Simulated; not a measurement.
Question: U18+, 74 electrons, occupied as [Xe] 4f14 5d6. Method: scalar-relativistic Kohn-Sham, SCAN, spin-polarised, spherical densities, finite nucleus; open shells are filled with parallel spins first (spin-orbit coupling, left out, can overturn this in heavy ions); meta-GGA in the generalised Kohn-Sham scheme; Fermi nuclear charge, rms radius 5.8571 fm; computed with a radial shooting solver on a logarithmic mesh with Libxc functionals. Some entries of the table are withheld. Estimate them.

| orbital | occ. | eigenvalue (hartree) | r(max) (bohr) |
|---|---|---|---|
| 1s up | 1 | -4278.073 | 0.008128 |
| 1s down | 1 | -4278.071 | 0.008128 |
| 2s up | 1 | -812.1927 | 0.04828 |
| 2s down | 1 | -812.1665 | 0.04828 |
| 2p up | 3 | -677.3299 | 0.04126 |
| 2p down | 3 | -677.3025 | 0.04126 |
| 3s up | 1 | -215.5442 | 0.1365 |
| 3s down | 1 | -215.5312 | 0.1366 |
| 3p up | 3 | -177.9337 | 0.1393 |
| 3p down | 3 | -177.9171 | 0.1393 |
| 3d up | 5 | -145.1413 | 0.1141 |
| 3d down | 5 | -145.1136 | 0.1141 |
| 4s up | 1 | -64.90702 | 0.3041 |
| 4s down | 1 | -64.86105 | 0.3042 |
| 4p up | 3 | -52.53860 | 0.3245 |
| 4p down | 3 | -52.49788 | 0.3247 |
| 4d up | 5 | -40.01967 | 0.3275 |
| 4d down | 5 | -39.97049 | 0.3277 |
| 4f up | 7 | -26.81478 | 0.2846 |
| 4f down | 7 | -26.76031 | 0.2846 |
| 5s up | 1 | (1) | 0.6278 |
| 5s down | 1 | (2) | 0.6252 |
| 5p up | 3 | -20.06780 | 0.6909 |
| 5p down | 3 | -19.80179 | 0.6896 |
| 5d up | 5 | -15.66447 | 0.7615 |
| 5d down | 1 | -15.39797 | 0.7583 |

Answer: 
(1) 5s up eigenvalue (hartree): -24.06805
(2) 5s down eigenvalue (hartree): -23.82454

Cost: the calculation behind this took 0.37 s on one thread (processor not recorded).
